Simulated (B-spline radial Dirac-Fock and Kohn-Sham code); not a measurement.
X-ray lines that fill the M3 vacancy in Rf²⁺

System: the Rf²⁺ ion in the configuration [Rn] 5f14 7s2 (predicted ground configuration).

Calculated with a radial finite-basis atomic code, using independent-particle rates on relativistic LDA orbitals of the hole state (multipoles up to L = 3, Coulomb Auger matrix elements, transition energies from Dirac-Fock).

```csv
line,multipole,energy (eV),width (meV),share (%)
M3-M4,E1,702.6,0.207,0.0710
M3-M5,E1,1015.3,6.13,2.10
M3-N1,E1,3761.7,47.9,16.4
M3-N2,E2,3978.5,0.186,0.0637
M3-N3,E2,4451.7,0.162,0.0555
M3-N4,E1,4788.9,21.1,7.21
M3-N5,E1,4870.8,152,52.1
M3-N6,E2,5315.8,0.497,0.170
M3-N7,E2,5338.5,2.97,1.01
M3-O1,E1,5484.6,13.0,4.46
M3-O2,E2,5577.7,0.0468,0.0160
M3-O3,E2,5702.0,0.0503,0.0172
M3-O4,E1,5838.9,5.24,1.79
M3-O5,E1,5857.4,38.9,13.3
M3-P1,E1,5949.6,2.72,0.930
M3-O6,E2,6013.0,0.0499,0.0171
M3-O7,E2,6015.9,0.301,0.103
M3-Q1,E1,6034.6,0.454,0.155
```

The listed lines hold 100.0 % of the radiative rate. The radiative width is 0.292 eV in the length form and 0.291 eV in the velocity form; the two differ because the transition energies are not eigenvalue differences of the potential that gave the orbitals.
